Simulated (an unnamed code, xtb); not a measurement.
System: CCuO (charge +1, singlet). SMILES: O=[C+][Cu]

Atoms: Cu1, C2, O3. Bonds: Cu1-C2, C2-O3.

Optimised bond lengths (Å) and angles (degrees) at several levels: GFN1-xTB with xtb; HF/def2-TZVP with the unnamed code; SVWN5/def2-TZVP with the unnamed code; PBE0/def2-TZVP with the unnamed code; MP2/def2-TZVP with the unnamed code.

```
coordinate  GFN1-xTB  HF/def2-TZVP  SVWN5/def2-TZVP  PBE0/def2-TZVP  MP2/def2-TZVP
----------  --------  ------------  ---------------  --------------  -------------
Cu1-C2         1.941    (withheld)            1.796           1.896          1.876
C2-O3          1.112    (withheld)            1.121           1.113          1.128
Cu1-C2-O3      180.0         180.0            180.0           180.0          180.0
```

Some entries are withheld; supply them.


- Cu1-C2, HF/def2-TZVP: 2.175
- C2-O3, HF/def2-TZVP: 1.090
